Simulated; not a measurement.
Reactions of `BC(C)=CC`.

Program: an electronic-structure code. Geometries: PBE0-D4/def2-TZVP. ΔE: electronic, gas phase. CCSD(T)/CBS is the MP2 limit (def2-TZVPP, def2-QZVPP) plus CCSD(T) − MP2 in def2-TZVPP, frozen cores. This one scheme is used for every species, atoms too. Double bonds are as drawn, so ΔE can hold a change between cis and trans. No spin–orbit coupling; open shells (•) take unrestricted orbitals. Spin–orbit coupling would lower the free atoms: a little for B, C. def2 core potentials past Kr. Bonds to I, Se are less sure, by a few kJ/mol each and by 10 to 20 or more in all where they break to atoms, as the def2 sets lack core-valence functions. Scalar relativity is left out up to krypton. Each species was taken in one conformer, which may not be the lowest.

| reaction | HF/CBS(def2) (kJ/mol) | MP2/CBS(def2) (kJ/mol) |
| --- | --- | --- |
| `B/C(C)=C/C` + H–F → `B/C(C)=C/F` + CH₄ | -1 | 32 |
| `B/C(C)=C/C` → `B/C=C/C` + `[CH2]` (triplet) | 277 | 450 |
| `B/C(C)=C/C` + `C=N` → `B/C(=C\C)N=C` + CH₄ | 1 | -6 |
| `B/C(C)=C/C` + HI → `C/C=C(\C)I` + BH₃ | 74 | 57 |
| `B/C(C)=C/C` → `BC(=C)C` + `[CH2]` (triplet) | 292 | 461 |
| `B/C(C)=C/C` → B• + 4 C• + 9 H• | 4283 | 5625 |
| `B/C(C)=C/C` + HI → `CI` + `B/C=C/C` | -8 | -1 |
| `B/C(C)=C/C` + `[Cl][Al]([Cl])[SeH]` → `C[Se][Al]([Cl])[Cl]` + `B/C=C/C` | 1 | 8 |
| `B/C(C)=C/C` + `OC(S)S` → `CSC(O)S` + `BC(=C)C` | 11 | 14 |
| `B/C(C)=C/C` + HCl → `B/C(C)=C/Cl` + CH₄ | 10 | 1 |

Task: Give the CCSD(T)/CBS values in the same order. (An estimate is asked.)

Result: the program gave: 23, 435, -3, 64, 446, 5562, 0, 8, 14, 5 kJ/mol.

Largest T1 diagnostic: 0.014, for B•.

Wall times of runs on species here (2 to 14 atoms): PBE0-D4/def2-TZVPP single point (19 runs), 0.15 to 7 s each; PBE0-D4/def2-TZVP relaxation (19 runs), 0.65 to 54 s each; MP2/def2-QZVPP single point (11 runs), 14 to 40 s each; CCSD(T)/def2-TZVPP single point (19 runs), 0.25 s to 6.2 min each. They ran on 2 to 4 threads of various AMD EPYC, Arm Neoverse and Intel Xeon processors (where recorded). Some hosts were shared, so the times are rough. The program was a development build.
